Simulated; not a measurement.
Input:

Input:
```yaml
crystal:
  periodic: [false, false, false]
  atoms:
    - {symbol: Ti, position_ang: [0.01147195, -0.04122247, -0.01974891]}
    - {symbol: O, position_ang: [1.49035328, -0.56621746, -0.35595347]}
    - {symbol: F, position_ang: [-0.58342771, -0.37305303, 1.64547716]}
    - {symbol: F, position_ang: [-0.76937331, 0.97712347, -1.28079896]}
basis:
  gaussian:
    orbitals: def2-TZVPD
hamiltonian:
  xc: {name: r2SCAN0}
output: {forces: true}
```

Q: Predict the final energy.

A: -1124.46122 Eh (r2SCAN0/def2-TZVPD). The basis has 168 functions.
